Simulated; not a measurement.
Reactions of AlFGeH4, SMILES `[F][GeH2][AlH2]`.

Program: an electronic-structure code. Geometries: PBE0-D4/def2-TZVP. ΔE: electronic, gas phase. CCSD(T)/CBS adds triple-zeta CCSD(T) − MP2 to the extrapolated MP2 energy (def2 sets, frozen cores). This one scheme is used for every species. Functionals use def2-TZVPP. For Ge outer-core shells are correlated without core-valence functions, which leaves a few kJ/mol of doubt a bond. Scalar relativity is left out up to krypton. Each species was taken in one conformer, which may not be the lowest. Close contacts that the SMILES don't draw, and that count in the energies: Al···F 2.01 Å in `FC[SiH2][NH][AlH2]`.

```json
{"reaction": "`[F][GeH2][AlH2]` + `NC(O)BF` → `N[CH](O)[GeH2][F]` + `F[BH][AlH2]`", "CCSD(T)/CBS(def2) (kJ/mol)": "78"}
{"reaction": "`[F][GeH2][AlH2]` + `FC1BN1` → `[AlH2][GeH3]` + `FB1NC1F`", "CCSD(T)/CBS(def2) (kJ/mol)": "-58"}
{"reaction": "`[F][GeH2][AlH2]` + `O=[CH][GeH2][Cl]` → `O=[CH][GeH2][AlH2]` + `[F][GeH2][Cl]`", "CCSD(T)/CBS(def2) (kJ/mol)": "-17"}
{"reaction": "`[F][GeH2][AlH2]` + `O=CB[SiH3]` → `O=[CH][GeH2][AlH2]` + `FB[SiH3]`", "CCSD(T)/CBS(def2) (kJ/mol)": "?"}
{"reaction": "`[F][GeH2][AlH2]` + `N[SiH2]CF` → `FC[SiH2][NH][AlH2]` + `[F][GeH3]`", "CCSD(T)/CBS(def2) (kJ/mol)": "-113"}
{"reaction": "`[F][GeH2][AlH2]` + `C=C(F)BO` → `C=[C]([AlH2])BO` + `[F][GeH2][F]`", "CCSD(T)/CBS(def2) (kJ/mol)": "-115"}
{"reaction": "`[F][GeH2][AlH2]` + `C=C(O)[SiH2]O` → `O[SiH2][GeH2][F]` + `C=[C](O)[AlH2]`", "CCSD(T)/CBS(def2) (kJ/mol)": "?"}
{"reaction": "`[F][GeH2][AlH2]` + `[SiH3]S` → `[AlH2][S][SiH3]` + `[F][GeH3]`", "CCSD(T)/CBS(def2) (kJ/mol)": "?"}
{"reaction": "`[F][GeH2][AlH2]` + NH₃ → `[NH2][GeH2][F]` + `[AlH3]`", "CCSD(T)/CBS(def2) (kJ/mol)": "0"}
{"reaction": "`[F][GeH2][AlH2]` + `[SiH3]S[CH2][GeH3]` → `[F][GeH2][CH2][GeH3]` + `[AlH2][S][SiH3]`", "CCSD(T)/CBS(def2) (kJ/mol)": "-168"}
```

**Question.** Fill in the missing values. (Estimate.)

**Answer.** The calculation gave: `[F][GeH2][AlH2]` + `O=CB[SiH3]` → `O=[CH][GeH2][AlH2]` + `FB[SiH3]`: -69.0 kJ/mol; `[F][GeH2][AlH2]` + `C=C(O)[SiH2]O` → `O[SiH2][GeH2][F]` + `C=[C](O)[AlH2]`: +12.9 kJ/mol; `[F][GeH2][AlH2]` + `[SiH3]S` → `[AlH2][S][SiH3]` + `[F][GeH3]`: -107.4 kJ/mol.

Largest T1 diagnostic: 0.021, for `O=CB[SiH3]`.

Wall times of runs on species here (4 to 12 atoms): PBE0-D4/def2-TZVPP single point (28 runs), 0.35 to 6 s each on 2 to 4 threads; PBE0-D4/def2-TZVP relaxation (28 runs), 1.1 to 76 s each on 2 to 4 threads, plus one NVIDIA H100 GPU for one of the runs; CCSD(T)/def2-TZVPP single point (28 runs), 0.85 s to 6.1 min each on 2 to 4 threads, plus one NVIDIA H100 GPU for 2 of the runs; PBE0-D4/def2-TZVP vibrational analysis (23 runs), 6 s to 3.5 min each on 2 to 4 threads. They ran on various AMD EPYC, Arm Neoverse and Intel Xeon processors (where recorded). Some hosts and some GPUs were shared with other jobs. The program was a development build.
